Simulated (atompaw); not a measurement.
# Cutoff test, Mn (Z = 25), PAW (atompaw)

Mn, PAW, made with atompaw 4.2.0.5 (PBE, scalar-relativistic). Core [Ne] 3s2, reference 3p6 3d5 4s0 4p0 (charge +2). Waves: 4s (bound, empty): rc 2.50 bohr; 4s channel at -1.32 Ry: rc 2.50 bohr; 3p (bound): rc 1.35 bohr; 4p (bound, empty): rc 2.50 bohr; 3d (bound): rc 1.00 bohr; 3d channel at 2.9 Ry: rc 1.00 bohr. Local part: bessel scheme, radius 2.25 bohr. Core correction: smooth core density matched at 2.05 bohr. Augmentation charge: sinc compensation charge, radius 2.15 bohr; PAW radius 2.50 bohr; waves and projectors: custom rrkj vanderbiltortho.

The pseudo-atom Hamiltonian at the reference potential is diagonalised in spherical Bessel functions j_l(qr) that vanish at 20 bohr, with q² up to the cutoff. All-electron valence levels (Ry): 4s -1.4285, 3p -5.3234, 4p -1.0210, 3d -1.7873.

Q: How do the lowest levels (Ry) of each channel move with the cutoff, and are there ghosts?

A:

```
cutoff (Ry)     s #1     p #1     p #2     d #1     f #1     f #2  Σ f·Δε (mRy)
          8  -1.4284  -1.0210  -0.4200  -0.7131  -0.2763  -0.1569       31186.2
         21  -1.4285  -4.9310  -1.0211  -0.9023  -0.2764  -0.1570        6780.5
         45  -1.4285  -5.3224  -1.0211  -1.3960  -0.2764  -0.1570        1963.8
         70  -1.4285  -5.3232  -1.0211  -1.7351  -0.2764  -0.1570         263.1
        120  -1.4285  -5.3235  -1.0211  -1.7864  -0.2764  -0.1570           5.0
        230  -1.4285  -5.3235  -1.0211  -1.7873  -0.2764  -0.1570           0.4
        400  -1.4285  -5.3235  -1.0211  -1.7874  -0.2764  -0.1570           0.0
```

Result: no extra level below or beside the all-electron valence levels (s, p, d, f tested); 10 mRy is reached at 110 Ry and 1 mRy at 180 Ry.

Cost: the atompaw run behind this took 2.5 s of wall time on one thread (processor not recorded).
